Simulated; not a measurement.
Coulomb parameter of the 5f shell of the mendelevium ion Md2+ in the model configuration [Rn] 5f11.5 7s1.5, as a second difference U = [E(n + 0.5) + E(n - 0.5) - 2 E(n)] / (0.5)^2 with all orbitals relaxed. "Bare": the charge of the atom changes with n. "Screened": the 7s shell takes up the change at fixed total charge, which measures U(5f,5f) + U(7s,7s) - 2 U(5f,7s). All-electron calculation, Dirac Kohn-Sham, BLYP, spin-unpolarised, spherical densities, point nucleus; open shells are shared between the two j in proportion to 2j + 1. Program: a radial shooting solver on a logarithmic mesh with Libxc functionals.

| case | configuration | E - E(n) (eV) |
|---|---|---|
| start | [Rn] 5f11.5 7s1.5 | 0.000 |
| bare +0.5 | [Rn] 5f12 7s1.5 | -12.809 |
| bare -0.5 | [Rn] 5f11 7s1.5 | 16.689 |
| screened +0.5 | [Rn] 5f12 7s1 | -4.719 |
| screened -0.5 | [Rn] 5f11 7s2 | 5.990 |

U(bare) = 15.522 eV, U(screened by 7s) = 5.084 eV.

Run times: 5 timed runs behind this needed 0.31 to 0.33 s of wall time each (median 0.31 s), on one thread (processor not recorded).
